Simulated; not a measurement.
Trend from Ne to Rn: ionisation energy by Delta-SCF between NIST ground configurations, and size. Method: non-relativistic Kohn-Sham, TPSS, spin-polarised, spherical densities, point nucleus; open shells are filled with parallel spins first (spin-orbit coupling, left out, can overturn this in heavy ions); meta-GGA in the generalised Kohn-Sham scheme; computed with a radial shooting solver on a logarithmic mesh with Libxc functionals.

species  configuration  IE (eV)  NIST (eV)  kind  -e(HOMO) (eV)  outermost  <r> outermost (bohr)  r at 0.001 e/bohr^3 (bohr)
Ne                [Ne]   22.116     21.565  exp.    13.504 (2p)         2p                 0.979                        2.96
Ar                [Ar]   15.927     15.760  exp.    10.420 (3p)         3p                  1.66                        3.73
Kr                [Kr]   14.216     14.000  exp.     9.415 (4p)         4p                  1.95                        4.02
Xe                [Xe]   12.493     12.130  exp.     8.406 (5p)         5p                  2.33                        4.42
Rn                [Rn]   11.725     10.749  exp.     7.935 (6p)         6p                  2.53                        4.62

Reference values: NIST Atomic Spectra Database (exp. = measured, semi-emp. = semi-empirical, theory = theoretical value adopted there). Relativity is left out here, which matters for elements this heavy. Open shells are spherical and high-spin; term and fine-structure splittings are not resolved.

Timing: 10 timed runs behind this took 0.09 to 0.22 s of wall time each (median 0.14 s), on one thread (processor not recorded).
